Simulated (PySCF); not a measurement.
## Po³⁺ (polonium, charge +3) across methods

[Xe] 4f14 5d10 6s2 6p1, 2P determinant. All numbers are calculated (PySCF 2.14, scalar relativity through the core potential, in aug-cc-pVQZ-PP with one added diffuse shell each of s, p, d, f, g type with ECP60MDF (8s8p6d4f3g, 117 functions)). The B2PLYP total includes its PT2 part (frozen core); its orbital energies are those of the SCF part.

| method | E (hartree) | mean ε 6s α (eV) | mean ε 6s β (eV) | mean ε 6p α (eV) | Σ⟨r²⟩ (bohr²) | ⟨S²⟩ |
| --- | --- | --- | --- | --- | --- | --- |
| CAM-B3LYP | -235.8401 | -46.876 | -45.771 | -33.023 | 37.65 | 0.751 |
| UHF | -234.87712 | -48.535 | -46.123 | -34.539 | 37.85 | 0.755 |
| LDA | -235.5394 | -44.282 | -43.632 | -30.565 | 37.62 | 0.750 |
| B2PLYP | -235.5544 | -46.523 | -45.022 | -32.671 | 37.71 | 0.752 |
| r2SCAN | -235.9697 | -44.237 | -43.200 | -30.785 | 37.50 | 0.752 |
| wB97M-V | -235.8168 | -47.673 | -46.453 | -33.907 | 37.61 | 0.751 |
| PBE0 | -235.8714 | -45.322 | -44.176 | -31.639 | 37.56 | 0.751 |

(1) Estimate the same row for PBE.

Energies and moments cover only the electrons outside the core potential. Spin-orbit coupling, absent here, splits the open shell strongly.

Results:

(1) E (hartree) = -235.8920; mean ε 6s α (eV) = -43.875; mean ε 6s β (eV) = -43.112; mean ε 6p α (eV) = -30.416; Σ⟨r²⟩ (bohr²) = 37.57; ⟨S²⟩ = 0.751.
